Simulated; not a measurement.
Reactions of `C=C[Si](F)(F)[SiH3]`.

Program: an electronic-structure code. Geometries: PBE0-D4/def2-TZVP. ΔE: electronic, gas phase. CBS: MP2 limit from def2 TZ/QZ plus the TZ coupled-cluster correction, frozen cores. This one scheme is used for every species. def2 core potentials past Kr. For Br, Sc, Se, Te outer-core shells are correlated without core-valence functions, which leaves a few kJ/mol of doubt a bond. Scalar relativity is left out up to krypton. One conformer a species, not always the lowest.

```json
{"reaction": "`C=C[Si](F)(F)[SiH3]` + `CB(O)S` → `CB(S)O[SiH3]` + `C=C[SiH](F)F`", "CCSD(T)/CBS(def2) (kJ/mol)": "-96"}
{"reaction": "`C=C[Si](F)(F)[SiH3]` + `BN[SiH3]` → `BN([SiH3])[SiH3]` + `C=C[SiH](F)F`", "CCSD(T)/CBS(def2) (kJ/mol)": "?"}
{"reaction": "`C=C[Si](F)(F)[SiH3]` + `O[SiH](O)S` → `O[SiH](O)S[SiH3]` + `C=C[SiH](F)F`", "CCSD(T)/CBS(def2) (kJ/mol)": "-75"}
{"reaction": "`C=C[Si](F)(F)[SiH3]` + `[NH2][Sc]([OH])[OH]` → `[NH2][Sc]([OH])[O][SiH3]` + `C=C[SiH](F)F`", "CCSD(T)/CBS(def2) (kJ/mol)": "-125"}
{"reaction": "`C=C[Si](F)(F)[SiH3]` + `FC(F)(F)S` → `C=CSC(F)(F)F` + `F[SiH](F)[SiH3]`", "CCSD(T)/CBS(def2) (kJ/mol)": "48"}
{"reaction": "`C=C[Si](F)(F)[SiH3]` + HBr → `F[Si](F)([SiH3])Br` + `C=C`", "CCSD(T)/CBS(def2) (kJ/mol)": "?"}
{"reaction": "`C=C[Si](F)(F)[SiH3]` + `ClC[TeH]` → `[SiH3][Te]CCl` + `C=C[SiH](F)F`", "CCSD(T)/CBS(def2) (kJ/mol)": "?"}
{"reaction": "`C=C[Si](F)(F)[SiH3]` + `O[Si]O[SiH3]` → `[SiH3]O[Si]O[SiH3]` + `C=C[SiH](F)F`", "CCSD(T)/CBS(def2) (kJ/mol)": "-105"}
{"reaction": "`C=C[Si](F)(F)[SiH3]` + `N=C[SeH]` → `C=C[Se]C=N` + `F[SiH](F)[SiH3]`", "CCSD(T)/CBS(def2) (kJ/mol)": "45"}
```

**Question.** Fill in the missing values. (An estimate is asked.)

**Answer.** The calculation gave: `C=C[Si](F)(F)[SiH3]` + `BN[SiH3]` → `BN([SiH3])[SiH3]` + `C=C[SiH](F)F`: -51.4 kJ/mol; `C=C[Si](F)(F)[SiH3]` + HBr → `F[Si](F)([SiH3])Br` + `C=C`: -93.5 kJ/mol; `C=C[Si](F)(F)[SiH3]` + `ClC[TeH]` → `[SiH3][Te]CCl` + `C=C[SiH](F)F`: -70.8 kJ/mol.

Largest T1 diagnostic: 0.016, for `[NH2][Sc]([OH])[OH]`.

Wall times of runs on species here (2 to 12 atoms): PBE0-D4/def2-TZVP relaxation (22 runs), 2.5 to 66 s each on 2 to 4 threads, plus one NVIDIA H100 GPU for 3 of the runs; PBE0-D4/def2-TZVP vibrational analysis (19 runs), 3.5 s to 3.5 min each on 2 to 4 threads, plus one NVIDIA H100 GPU for one of the runs. They ran on various AMD EPYC, Arm Neoverse and Intel Xeon processors (where recorded). Some hosts and some GPUs were shared, so the times are rough. The program was a development build.
